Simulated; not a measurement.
# Ligand exchange: C3H8AlCl + C2H7N → C3H10AlN + C2H5Cl

Species: C3H8AlCl `C[CH](C)[AlH][Cl]`, singlet; C2H7N `CCN`, singlet; C3H10AlN `C[CH](C)[AlH][NH2]`, singlet; C2H5Cl (chloroethane) `CCCl`, singlet. The partners trade Cl for NH2: Al–Cl and C–NH2 bonds give way to Al–NH2 and C–Cl.

Shapes, held fixed at every level: PBE0-D4/def2-TZVP. Flexible molecules stand in one conformer, not always the lowest. Programs: an electronic-structure code. Electronic energies: no zero-point or thermal term.

```tsv
level	kind	ΔE (kJ/mol)	less CCSD(T)/CBS estimate
SPW92/def2-TZVPP	LDA	+54.8	-1.6
B3LYP-D4/def2-TZVPP	global hybrid	+54.6	-1.8
wB97M-V/def2-TZVPP	range-separated hybrid	+57.6	+1.2
MP2/def2-SVP	perturbation theory	+73.6	+17.2
MP2/def2-TZVPP	perturbation theory	+56.4	0.0
CCSD(T)/def2-SVP	coupled cluster or CI	+74.2	+17.8
CCSD/def2-SVP	coupled cluster or CI	+75.6	+19.2
CCSD(T)/CBS estimate	coupled cluster or CI	+56.4	0.0
```

The highest level, CCSD(T)/CBS estimate, gives ΔE = +56.4 kJ/mol; the levels span +54.6 to +75.6. The column of differences is taken from that level and isn't an error. No measured value is set beside it here. The CBS estimate extrapolates MP2 from def2-TZVPP and def2-QZVPP and adds CCSD(T) − MP2 in the triple-zeta set, cores frozen.

Cost: 23 of the runs behind this (inputs of 8 to 15 atoms) took 0.65 s to 3.3 min of wall time each (median 8 s), on 2 to 4 threads of AMD EPYC 7R13 or Arm Neoverse V1 (where recorded), plus one NVIDIA H100 GPU for 5 of the runs. Some hosts and some GPUs were shared, and the program was a development build.
